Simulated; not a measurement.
Results of a calculation; reference values are marked as such.
Bi2+, 81 electrons, occupied as [Hg] 6p1. Level of theory: scalar-relativistic Kohn-Sham, r2SCAN, spin-polarised, spherical densities, finite nucleus; open shells are filled with parallel spins first (spin-orbit coupling, left out, can overturn this in heavy ions); meta-GGA in the generalised Kohn-Sham scheme; Fermi nuclear charge, rms radius 5.5211 fm (a radial shooting solver on a logarithmic mesh with Libxc functionals).

Local quantities along the radius. ELF = 1/(1 + alpha^2) is the electron localisation function; alpha = (tau - tau_W)/tau_unif compares the Pauli kinetic energy density with that of the uniform gas (summed over spins); -r V(r) is the screened charge that the Kohn-Sham potential of spin up presents (atomic units). tau is taken from the large components.

| r (bohr) | ELF | alpha | -r V(r) |
|---|---|---|---|
| 0.0008201 | 1.000 | 0.02122 | 82.62 |
| 0.001111 | 0.999 | 0.02308 | 82.45 |
| 0.001494 | 0.999 | 0.02589 | 82.24 |
| 0.002025 | 0.999 | 0.03043 | 81.95 |
| 0.002745 | 0.999 | 0.03784 | 81.56 |
| 0.00372 | 0.997 | 0.05059 | 81.03 |
| 0.005041 | 0.995 | 0.07417 | 80.33 |
| 0.006778 | 0.986 | 0.1203 | 79.44 |
| 0.009186 | 0.952 | 0.2257 | 78.27 |
| 0.01245 | 0.813 | 0.4791 | 76.73 |
| 0.01687 | 0.498 | 1.004 | 74.66 |
| 0.02287 | 0.333 | 1.415 | 72.23 |
| 0.03099 | 0.493 | 1.014 | 69.20 |
| 0.04167 | 0.716 | 0.6292 | 65.66 |
| 0.05647 | 0.690 | 0.6708 | 61.20 |
| 0.07653 | 0.398 | 1.230 | 55.91 |
| 0.1037 | 0.446 | 1.115 | 50.08 |
| 0.1406 | 0.708 | 0.6428 | 43.74 |
| 0.189 | 0.515 | 0.9704 | 36.92 |
| 0.2561 | 0.321 | 1.453 | 29.81 |
| 0.3471 | 0.691 | 0.6682 | 23.30 |
| 0.4704 | 0.610 | 0.7999 | 17.21 |
| 0.6376 | 0.310 | 1.490 | 12.34 |
| 0.8572 | 0.589 | 0.8358 | 8.872 |
| 1.162 | 0.626 | 0.7724 | 6.118 |
| 1.574 | 0.419 | 1.177 | 4.316 |
| 2.134 | 0.394 | 1.241 | 3.474 |
| 2.892 | 0.460 | 1.084 | 2.989 |
| 3.888 | 0.240 | 1.780 | 2.295 |
| 5.269 | 0.021 | 6.846 | 2.174 |
| 7.141 | 0.000 | 57.39 | 2.064 |

On this mesh the ELF has minima near r = 0.023, 0.089, 0.22, 0.64, 1.8 bohr, which separate the shells, and maxima near 0.049 (0.74), 0.14 (0.71), 0.40 (0.71), 1.00 (0.67), 2.9 (0.46).

The calculation behind this took 0.27 s of wall time on one thread (processor not recorded).
